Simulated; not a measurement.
**Relative stability**

The two ends of one reaction step of CH5ClMgO, singlet (PBE0-D4/def2-TZVP).

A:

```xyz
9
angstrom
Mg -0.6167 -0.1054 1.7743
O 0.5392 -0.2535 0.0861
C 0.2613 0.1531 -1.2596
Cl -2.4501 0.8836 0.9820
H 1.4080 -0.6584 0.1554
H 0.3277 -0.7975 3.0192
H 0.2695 -0.7117 -1.9249
H 0.9928 0.8925 -1.5895
H -0.7318 0.5972 -1.2431
```

B:

Mg1  (-1.023, 0.230, 1.073)
O2  (-0.064, 0.115, -0.398)
C3  (0.465, 0.151, -1.670)
Cl4  (-2.444, 0.519, 2.707)
H5  (0.787, -0.764, 1.885)
H6  (0.407, -0.734, 2.538)
H7  (0.697, -0.858, -2.039)
H8  (1.399, 0.730, -1.701)
H9  (-0.224, 0.610, -2.393)
(Å)

Computed with an electronic-structure code (basis: def2-TZVPP); correlated methods freeze the cores. The outer core shell of Li, Na, Mg and K is correlated. The def2 sets are not built for correlating such inner shells, so the correlated values are less sure here. B3LYP uses VWN-RPA correlation.

(1) Which structure is lower at CCSD(T), and by how much? (An estimate is asked for; the value comes from the calculation.)

(2) Do the other methods give the same order? (Judge from chemistry; the calculation decides.)

No T1 diagnostic of these runs exceeds 0.010.

Answers

(1) The calculation gives: B, by 0.042 eV (electronic energy, against the other); a gap this small isn't resolved in one triple-zeta basis. By their contacts, A is CH₅ClMgO ([CH3][OH][MgH][Cl]) and B is a complex of CH₃ClMgO ([CH3][O][Mg][Cl]) + H₂.

(2) By the calculation: Not all: SPW92, B97M-V, BHLYP-D4, HF give the other order.

```tsv
method	E(B) − E(A) (eV)
SPW92	0.034
PBE-D4	-0.073
BLYP-D4	-0.125
r2SCAN-D4	-0.108
B97M-V	0.167
PBE0-D4	-0.009
B3LYP-D4	-0.066
r2SCAN0-D4	-0.048
BHLYP-D4	0.014
CAM-B3LYP-D4	-0.023
wB97X-V	-0.014
wB97M-V	-0.008
B2PLYP	-0.112
PBE-QIDH	-0.046
RPA on PBE	-0.016
HF	0.095
MP2	-0.153
CCSD	-0.021
CCSD(T)	-0.042
```

Labels in which every atom is bracketed show which atoms are joined, not bond orders.

For scale, one of the runs: CCSD(T)/def2-TZVPP, 206 basis functions, launched by `dft run in.yaml --threads 4 --pin off --events-out ev --progress --plain --max-ram 9574MiB`. Hardware: 4 CPU threads of an Intel Xeon Platinum 8259CL, shared host. Wall time 50 s; peak host memory 3 GiB.
